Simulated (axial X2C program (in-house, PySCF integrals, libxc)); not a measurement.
# At: configurations by level of theory

Calculated with an axial X2C code built on PySCF integrals, basis dyall-cv3z (cores contracted in-house), spin-free (one-electron X2C) and two-component (2c, atomic mean-field Coulomb and Gaunt terms). Energies in eV from the lowest row of each column (rows without correlated energies are left out; n/a marks j-coupled starts, which PBE0 does not hold); electrons by l are Mulliken totals of the Hartree–Fock solution, and PBE0 can relax to another configuration under the same block occupation. Coupled cluster uses truncated natural virtuals with an MP2 remainder. Frozen shells in the correlated columns: 5 s, 4 p, 2 d, 1 f.

Spin-free determinants:

```
 electrons by l  M_S, M_L    HF   MP2  CCSD(T)  PBE0
s12 p29 d30 f14    1/2, 0  0.00  0.01     0.00  0.00
s12 p29 d30 f14    1/2, 1  0.11  0.00     0.00  0.03
```

Two-component determinants:

```tsv
electrons by l	2M_J	HF	MP2	CCSD(T)	PBE0
s12 p29 d30 f14	3	0.09	0.00	0.00	0.00
s12 p29 d30 f14	1	0.00	0.03	0.00	0.03
```

Ground level as tabulated from the NIST Atomic Spectra Database (leading term): 2S+1 = 2, L = 1, J = 3/2.

Single determinants need not be terms or J levels, so several rows can belong to one term; PBE0 has no current term and treats spin collinearly, and Hartree–Fock breaks spherical symmetry, which spreads rows that should be degenerate. The search is wide but not exhaustive and can miss a configuration; gaps between s and d configurations can be off by some tenths of an eV with this basis and core.

The run took 36 s on 1 thread of AMD EPYC 9R45 96-Core Processor (Zen 5), with other jobs on the host.
